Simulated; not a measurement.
Reactions of C₃H₉ClInN, SMILES `CC(C)[NH][InH][Cl]`.

Gas-phase electronic energies from the program, PBE0-D4/def2-TZVP geometries. CCSD(T)/CBS adds triple-zeta CCSD(T) − MP2 to the extrapolated MP2 energy (def2 sets, frozen cores). This one scheme is used for every species, atoms too. No spin–orbit coupling; open shells (•) take unrestricted orbitals. Spin–orbit coupling would lower the free atoms: a little for C, Cl; strongly for In. def2 core potentials past Kr. For I, In, Se outer-core shells are correlated without core-valence functions, so the limit isn't a true one: a few kJ/mol of doubt a bond, and 10 to 20 or more in all where bonds break to atoms. Scalar relativity is left out up to krypton. Each species was taken in one conformer, which may not be the lowest.

(1) Order these by ΔE at CCSD(T)/CBS, lowest first. (An estimate is asked.)
A. `CC(C)[NH][InH][Cl]` + CH₃OH → `C[O][InH][Cl]` + `CC(C)N`
B. `CC(C)[NH][InH][Cl]` + H–F → `CC(C)[NH][InH][F]` + HCl
C. `CC(C)[NH][InH][Cl]` → `[NH2][InH][Cl]` + `C=CC`
D. `CC(C)[NH][InH][Cl]` + H₂ → `[Cl][InH2]` + `CC(C)N`
E. `CC(C)[NH][InH][Cl]` + H–F → `[F][InH][Cl]` + `CC(C)N`
F. `CC(C)[NH][InH][Cl]` + H₂Se → `[Cl][InH][SeH]` + `CC(C)N`
G. `CC(C)[NH][InH][Cl]` → 3 C• + Cl• + 9 H• + In• + N•
H. `CC(C)[NH][InH][Cl]` + HI → `[Cl][InH][I]` + `CC(C)N`

Largest T1 diagnostic: 0.016, for `C[O][InH][Cl]`.

Answers

(1) H (-29.7 kcal/mol), F (-21.7 kcal/mol), E (-7.9 kcal/mol), A (-2.0 kcal/mol), D (+2.0 kcal/mol), B (+13.9 kcal/mol), C (+19.3 kcal/mol), G (+1269.8 kcal/mol).

Wall-clock times of runs on species here (2 to 15 atoms): PBE0-D4/def2-TZVP relaxation (16 runs), 0.15 to 61 s each on 2 to 4 threads, plus one NVIDIA H100 GPU for 2 of the runs; PBE0-D4/def2-TZVP vibrational analysis (14 runs), 0.15 s to 2.7 min each on 2 to 4 threads. They ran on various AMD EPYC and Arm Neoverse processors (where recorded). Some hosts and some GPUs were shared, and the program was a development build.
